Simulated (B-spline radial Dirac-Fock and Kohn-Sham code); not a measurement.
The computed values come from a B-spline atomic structure program: Dirac-Fock orbitals of the configuration average with a finite nucleus.

Question: This computed X-ray form factor belongs to an atom or ion in its tabulated ground configuration. Which?

```
sin θ/λ (Å⁻¹)      f₀
          0.3  10.758
          0.4  10.579
          0.6  10.105
          0.9   9.209
          1.4   7.595
          1.8   6.394
            3   3.564
          3.5   2.778
            5   1.577
```

Answer: Zr²⁹⁺, with 11 electrons in [Ne] 3s1. f₀ tends to the number of electrons as s goes to zero, which the first rows give only roughly, and the rate of fall reflects the nuclear charge, 40.

Question: This computed X-ray form factor belongs to an atom or ion in its tabulated ground configuration. Which?

```
sin θ/λ (Å⁻¹)      f₀
          0.6  49.294
          0.8  44.881
          0.9  42.497
          1.1  37.638
          1.2  35.258
          2.5  16.537
            3  14.096
            4  10.732
            6   6.186
```

Answer: Lr⁴⁷⁺, with 56 electrons in [Kr] 4d10 4f10. f₀ tends to the number of electrons as s goes to zero, which the first rows give only roughly, and the rate of fall reflects the nuclear charge, 103.

Question: This computed X-ray form factor belongs to an atom or ion in its tabulated ground configuration. Which?

| sin θ/λ (Å⁻¹) | f₀ |
| --- | --- |
| 0.1 | 36.861 |
| 0.15 | 36.688 |
| 1 | 26.786 |
| 1.1 | 25.349 |
| 1.2 | 23.970 |
| 2.5 | 12.792 |
| 3 | 10.324 |
| 4 | 6.876 |
| 5 | 5.264 |

Answer: Pb⁴⁵⁺, with 37 electrons in [Kr] 4d1. f₀ tends to the number of electrons as s goes to zero, which the first rows give only roughly, and the rate of fall reflects the nuclear charge, 82.
